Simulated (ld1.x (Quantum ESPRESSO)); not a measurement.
# Before and after: TM potential for Po (Z = 84)

* Element: Po
* Generator: ld1.x (Quantum ESPRESSO) 7.5
* Type: norm-conserving Troullier–Martins (Kleinman–Bylander form)
* Functional: PBE
* Relativity: scalar-relativistic
* Frozen core: [Xe] 4f14 5d10
* Valence charge: 6
* Reference configuration: 6s2 6p4
* Partial waves: 6s (bound): rc 1.95 bohr; 6p (bound): rc 2.00 bohr; 6d channel at 0.4 Ry: rc 2.05 bohr
* Local potential: all-electron potential smoothed inside 1.85 bohr (lloc = -1)
* Core correction: none

Change: wave 6p (bound): rc 2.00 bohr becomes 6p (bound): rc 2.84 bohr.

Cutoffs: the cutoffs (Ry, on a coarse ladder) from which the occupation-weighted sum of valence levels, in a spherical-Bessel basis at the reference potential, stays within 10 and 1 mRy of its value at 400 Ry; they do not see the model core or the augmentation charge, which bear on the density cutoff. Errors are all-electron minus pseudo energies relative to the spin-unpolarised reference configuration.

Problem. Predict the effect on cutoff, ghosts and configuration errors.

Solution. The potential gets softer (30 Ry and 50 Ry → 30 Ry and 40 Ry); both files keep a bound ghost (d, s); of the 6 tests that both files solve, the error grows in 4 and shrinks in 1 by more than 15 % and 0.3 meV (median size 8.4 → 11.6 meV). A larger radius leaves more room for a smooth pseudo-wave, so fewer plane waves are needed.

| quantity | base | changed |
| --- | --- | --- |
| cutoff, loose | 30 Ry | 30 Ry |
| cutoff, tight | 50 Ry | 40 Ry |
| loose cutoff by channel (10 mRy a level) | s 25 Ry, p 10 Ry | s 25 Ry, p 6 Ry |
| bound ghosts | d, s | d, s |
| tests counted (converged, no solver errors) | 6 of 7 | 6 of 7 |
| error for 6s2 6p3, meV [ΔE 9.21 eV] | -1.3 | -0.9 |
| error for 6s2 6p2, meV [ΔE 26.20 eV] | -4.5 | -5.5 |
| error for 6s2 6p1, meV [ΔE 51.71 eV] | -19 | -33 |
| error for 6s1 6p4, meV [ΔE 21.36 eV] | +22 | +34 |
| error for 6s1 6p5, meV [ΔE 11.46 eV] | +12 | +18 |
| error for 6s2 6p4.3, meV [ΔE -1.38 eV] | +1.0 | +1.0 |

Base: Tests not counted: 6s2 6p0 (solver errors, printed error -21.3 eV). Changed file: Tests not counted: 6s2 6p0 (solver errors, printed error -21.8 eV). A true bound ghost makes a file unfit for plane-wave use even where its test errors are small: the radial tests pick states by their node count and pass the ghost by. Where a test does run into it, the solver fails or the error is huge.

Cost: of two timed runs behind this, the shorter took 1.9 s of wall time and the longer 2 s, on one thread (processor not recorded).
